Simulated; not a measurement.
Reaction (ligand exchange at a B–C bond): `BC(F)CC` + `N=C=N` → `BN=C=N` + `CCCF`

Program: an electronic-structure code. Geometries: PBE0-D4/def2-TZVP. ΔE: electronic, gas phase. CCSD(T)/CBS is the MP2 limit (def2-TZVPP, def2-QZVPP) plus CCSD(T) − MP2 in def2-TZVPP, frozen cores. This one scheme is used for every species. DFT in def2-TZVPP. B3LYP here is the variant with VWN-RPA as its local correlation; programs differ in this. One conformer a species, not always the lowest.

```
             level  ΔE (kJ/mol)
          B3LYP-D4       -134.0
SCS-MP2/def2-TZVPP       -130.1
   CCSD/def2-TZVPP       -125.9
      HF/CBS(def2)       -134.6
```

What does CCSD(T)/CBS give? (Best estimate.)

Computed: -124.8 kJ/mol. The listed levels differ from it by -9.2, -5.3, -1.1, -9.8 kJ/mol.

Largest T1 diagnostic among the species: 0.017.

The D4 term adds +3.4 kJ/mol with B3LYP and +1.9 kJ/mol with PBE0; it sums over pairs of atoms, weighted by their polarisabilities, and B3LYP, whose exchange is more repulsive, gets the larger term. In def2-TZVPP, CCSD(T) changes the Hartree–Fock value by +8.6 kJ/mol (the triples alone add −0.0 kJ/mol) and MP2 changes it by +3.5 kJ/mol.

CCSD(T)/CBS has its own doubt, a few kJ/mol and more with outer-core shells, so smaller differences from it don't rank the levels.

Wall times of runs on species here (5 to 13 atoms): PBE0-D4/def2-TZVPP single point (4 runs), 0.8 to 2.8 s each; PBE0-D4/def2-TZVP vibrational analysis (3 runs), 10 to 71 s each. They ran on 2 to 4 threads of various Arm Neoverse and Intel Xeon processors. The hosts were shared, so the times are rough. The program was a development build.
